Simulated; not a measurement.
Someone proposes this structure and relaxes it. C4H8Si, drawn as C1=[SiH]CCC1.

```xyz
13

C      0.7572    -1.1003    -0.1490
C     -0.5284    -0.7951     0.6320
C     -1.1087     0.5716     0.1960
C      0.0069     1.4407    -0.2940
Si     1.3658     0.5693    -0.6164
H      1.4969    -1.6392     0.4798
H      0.5295    -1.6802    -1.0684
H     -0.2856    -0.7497     1.7169
H     -1.2769    -1.6027     0.4814
H     -1.8358     0.4239    -0.6315
H     -1.6274     1.0613     1.0474
H     -0.1038     2.4936    -0.5293
H      2.6103     1.0068    -1.2650
```
Charge 0, spin multiplicity 1.

Question: Where does a relaxation with PBE0/def2-TZVP, restricted as run take it?

Answer: After 9 energy evaluations the energy has fallen by 5.43 kcal/mol and the intended bonds are there. The end point (C1): minimum.

Final geometry:
```xyz
13

C      0.7579    -1.1415    -0.1840
C     -0.4877    -0.7560     0.6407
C     -1.1127     0.5701     0.1597
C     -0.0226     1.5001    -0.3188
Si     1.3855     0.5753    -0.5887
H      1.4383    -1.7826     0.3777
H      0.4914    -1.6746    -1.1032
H     -0.1698    -0.6159     1.6784
H     -1.2293    -1.5598     0.6347
H     -1.8276     0.3772    -0.6535
H     -1.6975     1.0125     0.9740
H     -0.2277     2.5527    -0.4590
H      2.7017     0.9425    -1.1582
```

Another start of this set ends 12.7 kcal/mol lower at this level (CC1=C[SiH2]C1; Cs). Bonds are judged by distance (1.2 times the sum of covalent radii, 1.32 for bridging hydrogen, 1.5 where pieces are held stiffly; atoms across a flat four-ring of two O, N, S or halogen bridges, and doubly bridged s-block atoms, are not joined).
